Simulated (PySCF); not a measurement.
## Spectroscopy problems

[PySCF 2.14.0 with density-fitted response routines: structure optimised with GFN2-xTB; GIAO PBE0/pcSseg-1 shieldings; no relativistic terms; averaged over atoms made equivalent by symmetry, fast rotation or ring inversion; a single conformation; no solvent]

Shifts are taken against calculated references (same method and geometry level): ¹H and ¹³C vs TMS. Where no couplings were computed, multiplicities follow the n + 1 count of equivalent neighbours, and m marks all less simple cases (inequivalent or close neighbours, rings, F or P nearby). Acid and N–H amide carbonyl carbons lie up to 10 ppm further downfield in solution (hydrogen bonding). Shifts are as computed. Against solution values, carbons near 30 ppm lie about +3 ppm off and those near 130 ppm about +5 ppm; carbons on Cl a further +6 ppm. Of 1211 compounds with measured shifts, 218 miss one by over three times the rms of a fit or turn the order of signals round; such compounds aren't used in these exercises. Groups on amide-type nitrogens are kept apart (slow C–N rotation). Carbons bonded to Cl come out too deshielded. OH and NH positions are gas-phase values without hydrogen bonding to other molecules.

(1) C5H7NO3. ¹H NMR (300 MHz, computed): δ 7.91 (m, 1H), 7.08 (br, 1H), 5.30 (m, 1H), 5.05 (m, 1H), 4.51 (br, 1H), 3.26 (s, 2H). ¹³C{¹H} NMR (computed): δ 175.5 (C), 165.3 (C), 149.0 (CH), 104.6 (CH2), 46.4 (CH2). Identify the compound.

(2) C6H7ClOSi. ¹H NMR (600 MHz, computed): δ 7.91 (t, 1H), 4.54 (m, 2H), 3.22 (s, 1H), 0.36 (t, 3H). ¹³C{¹H} NMR (computed): δ 174.4, 156.4, 145.1, 97.0, 84.0, -8.3. Give a structure.

Results:

(1) SMILES C=COC(=O)CC(N)=O. The formula gives 3 degrees of unsaturation (no ring in the answer). 5 carbon signals for 5 carbons: no two carbons are equivalent. Carbon types of the structure: 2 × C, 1 × CH, 2 × CH2, leaving 2 H on heteroatoms. δC 175.5: ester carbonyl carbon; lone-pair donation from the attached heteroatom keeps it upfield of a ketone carbonyl. δC 165.3: amide carbonyl carbon; lone-pair donation from the attached heteroatom keeps it upfield of a ketone carbonyl. δC 149.0: alkene carbon bearing oxygen; an sp2 carbon further deshielded by the attached heteroatom. δC 104.6: β carbon of an enol-ether or enamine type C=C; the O or N lone pair pushes π density onto this β carbon and shields it.

The data come from this structure; uniqueness wasn't tested.

(2) `[SiH2](/C=C(/C(C#C)=O)Cl)C`. Rings plus π bonds: 4 (no ring in the answer). 6 carbon signals for 6 carbons: no two carbons are equivalent. Carbon types of the structure: 3 × C, 2 × CH, 1 × CH3, leaving 2 H on heteroatoms. δC 156.4: α carbon of a C=C–C=O unit; the olefinic region. δC 145.1: β carbon of a C=C–C=O unit; conjugation with the carbonyl draws π density from the β position. δC 97.0: terminal alkyne carbon; the triple bond shields along its axis, which puts it between sp3 and sp2 carbons. δC 84.0: alkyne carbon; sp carbons lie upfield of alkene carbons because the cylindrical π system leaves one tensor component strongly shielded.

The data come from this structure; uniqueness wasn't tested.

Cost: of two timed runs behind this (PBE0/pcSseg-1 NMR shielding; inputs of 16 atoms), the shorter took 50 s of wall time and the longer 65 s, on one thread of Arm Neoverse N1 (where recorded). Some hosts were shared with other jobs, which can slow a run.
